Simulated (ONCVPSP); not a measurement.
# Pseudopotential generation for neodymium: ONCV, PBE, scalar-relativistic.

```json
{
 "Element": "neodymium",
 "Generator": "ONCVPSP 4.0.1",
 "Type": "optimised norm-conserving Vanderbilt (ONCV)",
 "Functional": "PBE",
 "Relativity": "scalar-relativistic",
 "Frozen core": "[Kr] 4d10",
 "Valence charge": "14",
 "Reference configuration": "4f4 5s2 5p6 6s2",
 "Partial waves": "5s+6s: rc 2.55 bohr, ncon 3, nbas 7, qcut 5.6 1/bohr, 2 projectors; 5p: rc 2.10 bohr, ncon 4, nbas 7, qcut 6 1/bohr, 2 projectors, debl 0.9 Ha; d scattering state at 0.07 Ha: rc 2.00 bohr, ncon 4, nbas 9, qcut 5.4 1/bohr, 2 projectors, debl 1.8 Ha; 4f: rc 1.75 bohr, ncon 3, nbas 7, qcut 11.2 1/bohr, 1 projector",
 "Local potential": "polynomial inside 1.35 bohr (lpopt 3, dvloc0 1 Ha)",
 "Core correction": "Teter function, fcfact 4.75, rcfact 1.4"
}
```

In the d channel the program set the typed energies aside and used 0.050, 1.850 Ha.

All-electron outer shells of the reference configuration (PBE, scalar-relativistic, ld1.x):

```json
{"shell": "5s", "level (eV)": "-40.46", "outermost node (bohr)": "0.72", "outermost maximum (bohr)": "1.32"}
{"shell": "5p", "level (eV)": "-22.09", "outermost node (bohr)": "0.77", "outermost maximum (bohr)": "1.50"}
{"shell": "6s", "level (eV)": "-3.50", "outermost node (bohr)": "1.77", "outermost maximum (bohr)": "3.78"}
{"shell": "4f", "level (eV)": "-1.75", "outermost node (bohr)": "–", "outermost maximum (bohr)": "0.67"}
```

(1) Estimate the cutoffs (Ha) at which the residual kinetic energy of the hardest occupied pseudo-wave falls to 1 and 0.1 mHa per electron.

(2) What does a ghost test show?

(3) Which valence shell sets the plane-wave cutoff?

Results:

(1) 46 Ha and 52 Ha.

(2) No bound ghost flagged; GHOST(+) flagged for s at 64.5 eV.

(3) 4f: 46 Ha for 1 mHa per electron, against 12 Ha for 5p.

Tests left out (the all-electron energies of this program are off by 10 to 40 meV for near-neutral 4f atoms).

Time and hardware: the ONCVPSP run behind this took 6 s (wall time) on one thread (processor not recorded).
